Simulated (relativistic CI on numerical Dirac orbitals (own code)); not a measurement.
# Slater and spin-orbit integrals, Th²⁴⁺

Method of calculation: Dirac-Coulomb-Breit CI, orbitals from a KLI potential per configuration, a model potential for QED, unscaled Slater integrals (own radial code, finite nucleus).

Slater integrals F^k, G^k are unscaled and averaged over j, outside the closed core [Kr] 4d10; ζ comes from projecting the Hamiltonian with its Breit term on Σ l·s of the shell.

- 4f14 5s2 5p4: F^2(5p,5p) = 148460, ζ(5p) = 308070 cm⁻¹; <r>(5p) = 0.7115, <r^2>(5p) = 0.5657 (bohr units).
- 4f14 5s 5p5: G^1(5s,5p) = 191000, ζ(5p) = 307040 cm⁻¹; <r>(5s) = 0.6563, <r^2>(5s) = 0.4797, <r>(5p) = 0.7113, <r^2>(5p) = 0.5655 (bohr units).
- 4f14 5s2 5p3 5d: F^2(5p,5p) = 148510, ζ(5p) = 308940, F^2(5p,5d) = 138940, G^1(5p,5d) = 172780, G^3(5p,5d) = 110470, ζ(5d) = 32738 cm⁻¹; <r>(5p) = 0.7111, <r^2>(5p) = 0.5651, <r>(5d) = 0.7804, <r^2>(5d) = 0.6833 (bohr units).

Averages of the first 10 configurations, taken without configuration mixing, which lowers the lowest level and can move excited configurations by several eV; other configurations of the list can lie among them:

```csv
Configuration,Parity,States,Average energy above the lowest level (eV)
4f14 5s2 5p4,even,15,40.2
4f14 5s 5p5,odd,12,146.2
4f14 5s2 5p3 5d,odd,200,163.8
4f14 5p6,even,1,258.9
4f14 5s 5p4 5d,even,300,267.1
4f14 5s2 5p3 5f,even,280,288.5
4f13 5s2 5p5,even,84,236.3
4f14 5s 5p4 5f,odd,420,392.3
4f14 5s2 5p3 5g,odd,360,392.5
4f14 5p5 5d,odd,60,377.1
```

The run behind this took 1.6 s of wall time on one thread of Arm Neoverse N1. The host was shared with other jobs.
